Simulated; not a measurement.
Values are calculated unless marked as measured or tabulated.
Species: Yb3+. Configuration: [Kr] 4d10 4f13 5s1.5 5p6 5d0.5 (fractional occupations, a model configuration). Level of theory: scalar-relativistic Kohn-Sham, r2SCAN, spin-unpolarised, spherical densities, finite nucleus; meta-GGA in the generalised Kohn-Sham scheme; Fermi nuclear charge, rms radius 5.3108 fm (a radial shooting solver on a logarithmic mesh with Libxc functionals).

Unscreened Slater integrals over Kohn-Sham orbitals (eV).

integral,value
"F0(5d,5d)",12.367
"F2(5d,5d)",6.4615
"F4(5d,5d)",4.2650
"F0(5d,4f)",15.813
"F2(5d,4f)",3.8658
"F4(5d,4f)",1.8787
"G1(5d,4f)",1.8191
"G3(5d,4f)",1.4678
"G5(5d,4f)",1.1155
"F0(5d,5p)",14.292
"F2(5d,5p)",6.9214
"G1(5d,5p)",8.1310
"G3(5d,5p)",5.0168
"F0(5d,5s)",14.844
"G2(5d,5s)",5.1236
"F0(4f,4f)",35.028
"F2(4f,4f)",16.488
"F4(4f,4f)",10.314
"F6(4f,4f)",7.4116
"F0(4f,5p)",21.444
"F2(4f,5p)",7.1681
"G2(4f,5p)",3.6293
"G4(4f,5p)",2.8113
"F0(4f,5s)",24.143
"G3(4f,5s)",4.3175
"F0(5p,5p)",17.785
"F2(5p,5p)",9.6136
"F0(5p,5s)",19.025
"G1(5p,5s)",12.724
"F0(5s,5s)",20.652

Derived for the open shells (J is the average intra-shell exchange parameter used in DFT+U). 4f: F4/F2 = 0.626, F6/F2 = 0.450, J = (286 F2 + 195 F4 + 250 F6)/6435 = 1.333 eV. 5d: Racah B = F2/49 - 5 F4/441 = 0.08351 eV, C = 35 F4/441 = 0.3385 eV, C/B = 4.05, F4/F2 = 0.660, J = (F2 + F4)/14 = 0.7662 eV.

Run time: the calculation behind this took 0.18 s (wall time) on one thread (processor not recorded).
